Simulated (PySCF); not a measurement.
Calculation: B3LYP-D3(BJ)/def2-TZVP // r2SCAN-D4/def2-SVP in PySCF. Isolated molecules, 0 K electronic values unless said otherwise. One relaxed conformer stands for a flexible species; it need not be the lowest. B3LYP has the VWN-RPA correlation part, as in Gaussian. 

Reference species: [Hf(F)4] (neutral, multiplicity 1).

| Property | Result |
|---|---|
| coordination number | 4 |
| HOMO–LUMO gap | 10.54 eV |

Changed species: [Hf(F)3(OCH3)] (1 of 4 F replaced by OCH3; the reference has 0 of 4 F replaced by OCH3).

Question: What does the change do to the coordination number and HOMO–LUMO gap?

Answer: the coordination number hardly moves; the HOMO–LUMO gap falls by 2.56 eV, to 7.98 eV.
